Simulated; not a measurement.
# A basis-limit estimate, worked out

An elementary step of CH7ClOSi, closed shell (CH₅ClSi ([CH3][SiH2][Cl]) + H₂O → CH₆OSi ([CH3][SiH2][OH]) + HCl; bonds formed: Si1–O7, Cl2–H6; bonds broken: Si1–Cl2, H6–O7). “Start” is the structure reached by relaxing down from the saddle towards the reactants; PBE0-D4/def2-TZVP structures. The saddle:

Si1  (-0.288, -0.053, -0.505)
Cl2  (2.014, 0.377, -0.814)
H3  (-0.350, -0.365, -1.952)
H4  (-1.745, 0.287, -0.254)
C5  (0.021, -1.396, 0.741)
H6  (0.871, 1.981, -0.200)
O7  (-0.040, 1.752, 0.106)
H8  (0.868, -2.020, 0.456)
H9  (-0.878, -2.006, 0.858)
H10  (0.248, -0.943, 1.710)
H11  (-0.722, 2.386, -0.147)
(Å)

Basis: def2-TZVPP and def2-QZVPP; cores frozen in the correlated methods.

Energies in eV:

| quantity | saddle | start |
| --- | --- | --- |
| Hartree–Fock, triple zeta (X = 3) | -23546.80368 | -23548.15017 |
| Hartree–Fock, quadruple zeta (X = 4) | -23547.56038 | -23548.90555 |
| MP2 correlation, X = 3 | -21.05456 | -20.73139 |
| MP2 correlation, X = 4 | -22.76984 | -22.43042 |
| CCSD(T) correlation, X = 3 | -23.22273 | -22.93106 |

Problem. Work out the barrier at the basis limit: extrapolate Hartree–Fock as E(X) = E∞ + A exp(−7.88 √X) and the MP2 correlation as E(X) = E∞ + B X^−2.97 (the exponents that Neese and Valeev fitted for def2-TZVPP and QZVPP), then add CCSD(T) − MP2 in triple zeta.

Solution. Each step is linear, so take the differences first (saddle − start): Hartree–Fock 1.34649 (X = 3) and 1.34517 (X = 4); MP2 correlation -0.32317 and -0.33942; CCSD(T) correlation -0.29167.
Two points give E∞ = E(4) + w [E(4) − E(3)], with w = 1/(exp(7.88 (2 − √3)) − 1) = 0.1377 for Hartree–Fock and w = 1/((4/3)^2.97 − 1) = 0.7407 for the correlation.
Hartree–Fock: 1.34517 + 0.1377 × (-0.00132) = 1.3450 eV.
MP2 correlation: -0.33942 + 0.7407 × (-0.01625) = -0.3515 eV.
CCSD(T) − MP2: -0.29167 − (-0.32317) = 0.0315 eV.
Sum: 1.3450 + (-0.3515) + 0.0315 = 1.0250 eV, or 23.64 kcal/mol. Plain CCSD(T) in triple zeta gives 1.0548 eV, so the larger basis shifts the result by -0.0298 eV.

No T1 diagnostic of these runs exceeds 0.010.

The step is the kind of ligand exchange by which a precursor binds to a hydroxyl group, or is hydrolysed, in atomic layer deposition of oxides.

Labels in which every atom is bracketed show which atoms are joined, not bond orders.

For scale, one of the runs: CCSD(T)/def2-TZVPP, 244 basis functions, launched by `dft run in.yaml --threads 4 --pin off --events-out ev --progress --plain --max-ram 9574MiB`. Hardware: 4 CPU threads of an Arm Neoverse V1, shared host. Wall time 2.1 min; peak host memory 4.7 GiB.
